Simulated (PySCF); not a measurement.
C$_{5}$H$_{9}$O$_{3}$, charge -1, singlet, geometry from GFN2-xTB (a state made from the parent by changing its charge) (in this run its highest filled SCF level lies above zero, so its values depend strongly on the basis, on diffuse functions most of all); CCSD(T)/STO-3G (PySCF).

Input for PySCF:
```python
from pyscf import gto, scf, cc

mol = gto.Mole()
mol.atom = '''
    C     2.764282    0.020323    0.869529
    C     1.619350   -0.124161   -0.126955
    O     1.748406   -0.691079   -1.195296
    O     0.530820    0.450269    0.339631
    C    -0.731410    0.252344   -0.307731
    C    -1.465986    1.576034   -0.392467
    C    -1.622892   -0.781228    0.527063
    O    -2.826376   -0.900203    0.059588
    H     3.714230   -0.000733    0.342117
    H     2.655626    0.945103    1.428873
    H     2.727360   -0.816349    1.565093
    H    -0.565336   -0.167197   -1.304476
    H    -1.413897    2.083348    0.569289
    H    -1.062896    2.228003   -1.168422
    H    -2.503716    1.325242   -0.606459
    H    -0.998476   -1.734388    0.526760
    H    -1.555754   -0.394796    1.599214
'''
mol.basis = 'sto-3g'
mol.charge = -1
mol.spin = 0
mol.verbose = 4
mol.build()

mf = scf.RHF(mol)
mf.kernel()

mycc = cc.CCSD(mf)
mycc.kernel()
et = mycc.ccsd_t()
print('E(CCSD(T)) = %.10f' % (mycc.e_tot + et))
```

The log (banner, timings and long lists left out):

```
PySCF version 2.14.0

[INPUT] verbose = 4
[INPUT] num. atoms = 17
[INPUT] num. electrons = 64
[INPUT] charge = -1
[INPUT] spin (= nelec alpha-beta = 2S) = 0
[INPUT] symmetry False subgroup None
[INPUT] Mole.unit = angstrom
[INPUT] Symbol           X                Y                Z      unit          X                Y                Z       unit  Magmom
[INPUT]  1 C      2.764282000000   0.020323000000   0.869529000000 AA    5.223735911065   0.038404904030   1.643171667367 Bohr   0.0
[INPUT]  2 C      1.619350000000  -0.124161000000  -0.126955000000 AA    3.060127999814  -0.234630285352  -0.239910180144 Bohr   0.0
[INPUT]  3 O      1.748406000000  -0.691079000000  -1.195296000000 AA    3.304008494546  -1.305950040438  -2.258782077788 Bohr   0.0
[INPUT]  4 O      0.530820000000   0.450269000000   0.339631000000 AA    1.003104421442   0.850885092382   0.641809573412 Bohr   0.0
[INPUT]  5 C     -0.731410000000   0.252344000000  -0.307731000000 AA   -1.382164584768   0.476861049177  -0.581527310039 Bohr   0.0
[INPUT]  6 C     -1.465986000000   1.576034000000  -0.392467000000 AA   -2.770312042447   2.978272623003  -0.741655142930 Bohr   0.0
[INPUT]  7 C     -1.622892000000  -0.781228000000   0.527063000000 AA   -3.066821409748  -1.476306960842   0.996004720392 Bohr   0.0
[INPUT]  8 O     -2.826376000000  -0.900203000000   0.059588000000 AA   -5.341076565044  -1.701137126512   0.112605000311 Bohr   0.0
[INPUT]  9 H      3.714230000000  -0.000733000000   0.342117000000 AA    7.018877463643  -0.001385169249   0.646507432558 Bohr   0.0
[INPUT] 10 H      2.655626000000   0.945103000000   1.428873000000 AA    5.018405829274   1.785985829505   2.700178636786 Bohr   0.0
[INPUT] 11 H      2.727360000000  -0.816349000000   1.565093000000 AA    5.153963443094  -1.542676032063   2.957597129474 Bohr   0.0
[INPUT] 12 H     -0.565336000000  -0.167197000000  -1.304476000000 AA   -1.068330208357  -0.315956538849  -2.465102376068 Bohr   0.0
[INPUT] 13 H     -1.413897000000   2.083348000000   0.569289000000 AA   -2.671878098344   3.936957142160   1.075800295728 Bohr   0.0
[INPUT] 14 H     -1.062896000000   2.228003000000  -1.168422000000 AA   -2.008582338896   4.210315474709  -2.207997577917 Bohr   0.0
[INPUT] 15 H     -2.503716000000   1.325242000000  -0.606459000000 AA   -4.731337533692   2.504344428771  -1.146041415778 Bohr   0.0
[INPUT] 16 H     -0.998476000000  -1.734388000000   0.526760000000 AA   -1.886846181951  -3.277518313732   0.995432133376 Bohr   0.0
[INPUT] 17 H     -1.555754000000  -0.394796000000   1.599214000000 AA   -2.939948977197  -0.746056315074   3.022076474570 Bohr   0.0

nuclear repulsion = 384.934472155451
number of shells = 33
number of NR pGTOs = 147
number of NR cGTOs = 49
basis = sto-3g
ecp = {}

******** <class 'pyscf.scf.hf.RHF'> ********
method = RHF
initial guess = minao
damping factor = 0
level_shift factor = 0
DIIS = <class 'pyscf.scf.diis.CDIIS'>
diis_start_cycle = 1
diis_space = 8
diis_damp = 0
SCF conv_tol = 1e-09
SCF conv_tol_grad = None
SCF max_cycles = 50
direct_scf = True
direct_scf_tol = 1e-13
Set gradient conv threshold to 3.16228e-05
Initial guess from minao.
init E= -415.291658675929
  HOMO = -0.242081719665861  LUMO = 0.127747268685715  gap/eV = 10.06356
cycle= 1 E= -413.24047670232  delta_E= 2.05  |g|= 0.91  |ddm|= 5.18
  HOMO = 0.293661174521897  LUMO = 0.425688337073144  gap/eV = 3.59264
cycle= 2 E= -413.479579059736  delta_E= -0.239  |g|= 0.511  |ddm|= 1.91
  HOMO = 0.144858423174096  LUMO = 0.466219737357087  gap/eV = 8.74469
cycle= 3 E= -413.549976876893  delta_E= -0.0704  |g|= 0.0865  |ddm|= 0.695
  HOMO = 0.108435594445248  LUMO = 0.471002121088249  gap/eV = 9.86594
cycle= 4 E= -413.553555166915  delta_E= -0.00358  |g|= 0.0373  |ddm|= 0.169
  HOMO = 0.107458951370742  LUMO = 0.467460958668715  gap/eV = 9.79615
cycle= 5 E= -413.554213609245  delta_E= -0.000658  |g|= 0.0102  |ddm|= 0.0733
  HOMO = 0.109650330650043  LUMO = 0.467187258098546  gap/eV = 9.72908
cycle= 6 E= -413.554308259764  delta_E= -9.47e-05  |g|= 0.00375  |ddm|= 0.0349
  HOMO = 0.109391632022354  LUMO = 0.467585908923701  gap/eV = 9.74696
cycle= 7 E= -413.554317221859  delta_E= -8.96e-06  |g|= 0.00116  |ddm|= 0.0106
  HOMO = 0.109019529439826  LUMO = 0.467564466615498  gap/eV = 9.75650
cycle= 8 E= -413.554318140901  delta_E= -9.19e-07  |g|= 0.000416  |ddm|= 0.00306
  HOMO = 0.10915744280893  LUMO = 0.467485656206146  gap/eV = 9.75061
cycle= 9 E= -413.55431827635  delta_E= -1.35e-07  |g|= 6.47e-05  |ddm|= 0.00153
  HOMO = 0.109146207763835  LUMO = 0.467499405465355  gap/eV = 9.75129
cycle= 10 E= -413.554318279146  delta_E= -2.8e-09  |g|= 1.77e-05  |ddm|= 0.000178
  HOMO = 0.109150939627023  LUMO = 0.467500092166079  gap/eV = 9.75118
cycle= 11 E= -413.554318279383  delta_E= -2.37e-10  |g|= 5.57e-06  |ddm|= 5.37e-05
  HOMO = 0.109150552607123  LUMO = 0.467499944587359  gap/eV = 9.75118
Extra cycle  E= -413.554318279404  delta_E= -2.06e-11  |g|= 2.25e-06  |ddm|= 1.08e-05
converged SCF energy = -413.554318279404

******** <class 'pyscf.cc.ccsd.CCSD'> ********
CC2 = 0
CCSD nocc = 32, nmo = 49
max_cycle = 50
direct = 0
conv_tol = 1e-07
conv_tol_normt = 1e-05
diis_space = 6
diis_start_cycle = 0
diis_start_energy_diff = 1e+09
Init t2, MP2 energy = -413.945942794729  E_corr(MP2) -0.391624515325796
Init E_corr(CCSD) = -0.391624515328734
cycle = 1  E_corr(CCSD) = -0.439861570785953  dE = -0.0482370555  norm(t1,t2) = 0.0989938
cycle = 2  E_corr(CCSD) = -0.466539054471847  dE = -0.0266774837  norm(t1,t2) = 0.0328917
cycle = 3  E_corr(CCSD) = -0.470268949660704  dE = -0.00372989519  norm(t1,t2) = 0.0208603
cycle = 4  E_corr(CCSD) = -0.475473915616003  dE = -0.00520496596  norm(t1,t2) = 0.012252
cycle = 5  E_corr(CCSD) = -0.477604984644585  dE = -0.00213106903  norm(t1,t2) = 0.00657312
cycle = 6  E_corr(CCSD) = -0.477538474201361  dE = 6.65104432e-05  norm(t1,t2) = 0.00225677
cycle = 7  E_corr(CCSD) = -0.477323638913698  dE = 0.000214835288  norm(t1,t2) = 0.00133907
cycle = 8  E_corr(CCSD) = -0.477265240447911  dE = 5.83984658e-05  norm(t1,t2) = 0.00061102
cycle = 9  E_corr(CCSD) = -0.477248094744538  dE = 1.71457034e-05  norm(t1,t2) = 0.00040349
cycle = 10  E_corr(CCSD) = -0.477254234292144  dE = -6.13954761e-06  norm(t1,t2) = 0.000157728
cycle = 11  E_corr(CCSD) = -0.477262885249362  dE = -8.65095722e-06  norm(t1,t2) = 6.87413e-05
cycle = 12  E_corr(CCSD) = -0.477270287716425  dE = -7.40246706e-06  norm(t1,t2) = 3.11065e-05
cycle = 13  E_corr(CCSD) = -0.47727242402779  dE = -2.13631137e-06  norm(t1,t2) = 1.74597e-05
cycle = 14  E_corr(CCSD) = -0.477274540954704  dE = -2.11692691e-06  norm(t1,t2) = 1.14243e-05
cycle = 15  E_corr(CCSD) = -0.477275564434323  dE = -1.02347962e-06  norm(t1,t2) = 5.95559e-06
cycle = 16  E_corr(CCSD) = -0.477275745119968  dE = -1.80685644e-07  norm(t1,t2) = 2.25285e-06
cycle = 17  E_corr(CCSD) = -0.477275599231207  dE = 1.45888761e-07  norm(t1,t2) = 1.08821e-06
cycle = 18  E_corr(CCSD) = -0.477275547085325  dE = 5.21458818e-08  norm(t1,t2) = 7.16665e-07
CCSD converged
E(CCSD) = -414.0315938264889  E_corr = -0.4772755470853249
CCSD(T) correction = -0.0146499148532097
E(CCSD(T)) = -414.0462437413
```
